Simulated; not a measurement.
The numbers below are computed, except where a source is named.
All-electron atom: Mt in [Rn] 5f14 6d7 7s1.75 7p0.25 (fractional occupations, a model configuration). Level of theory: Dirac Kohn-Sham, PBEsol, spin-unpolarised, spherical densities, finite nucleus; open shells fill j = l - 1/2 first; Fermi nuclear charge, rms radius 6.02 fm (estimated from 0.836 A^(1/3) + 0.57 fm) (a radial shooting solver on a logarithmic mesh with Libxc functionals).

Normalised radial functions P(r) = r R(r) (large component), r in bohr:

```
   r/bohr * 7p3/2 (the largest magnitude, 0.459, reaches the edge; | marks zero)
0.0004619                             *
0.0006463                             *
0.0009044                             *
 0.001266                             *
 0.001771                             *
 0.002478                             *
 0.003496                             *
 0.004892                             *
 0.006845                             |*
 0.009579                             |*
   0.0134                             | *
  0.01876                             | *
  0.02625                             |  *
  0.03673                             | *
  0.05139                             *
  0.07192                          *  |
   0.1014                          *  |
    0.142                             *
   0.1986                             |   *
    0.278                             | *
    0.389                        *    |
   0.5443                        *    |
   0.7617                             |    *
    1.066                             |          *
    1.492                             |  *
    2.087                 *           |
    2.921     *                       |
     4.12  *                          |
    5.765      *                      |
    8.067               *             |
    11.29                      *      |
     15.8                           * |
```

7p3/2 (empty): eigenvalue -0.834 eV, 5 radial nodes at r = 0.0503, 0.140, 0.310, 0.661, 1.62 bohr, <r> = 5.34 bohr, 90 % of the charge inside 8.49 bohr.

The run behind this took 0.23 s of wall time on one thread (processor not recorded).
